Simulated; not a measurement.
Kinetic energies: the exact non-interacting value of the Kohn-Sham orbitals and orbital-free approximations, in hartree. Species: Cd2+ [Kr] 4d10; Ra2+ [Rn]; O4+ [He] 2s2. Calculated with a radial shooting solver on a logarithmic mesh with Libxc functionals: non-relativistic Kohn-Sham, LDA (Slater exchange, Perdew-Wang correlation), spin-polarised, spherical densities, point nucleus. Every spin shell is full or empty, so the densities are truly spherical. Functionals are evaluated on that one density, not self-consistently.

| functional | Cd2+ | Ra2+ | O4+ |
|---|---|---|---|
| exact | 5458.19 | 23081.4 | 67.6021 |
| Thomas-Fermi | 5165.9 | 22052 | 60.366 |
| von Weizsacker | 2296.7 | 7907.5 | 60.340 |
| TF + vW | 7462.6 | 29959 | 120.71 |
| TF + vW/9 | 5421.1 | 22930 | 67.071 |
| TF + vW/5 | 5625.2 | 23633 | 72.434 |
| LC94 | 5461.9 | 23090 | 67.096 |
| Thakkar | 5427.7 | 22898 | 67.225 |
| PG1 | 6293.5 | 25840 | 96.858 |
| DePristo-Kress | 5453.3 | 23038 | 66.212 |
| Ernzerhof | 5436.7 | 22976 | 68.388 |

Run times: 3 timed runs behind this took 0.12 to 0.43 s of wall time each, on one thread (processor not recorded).
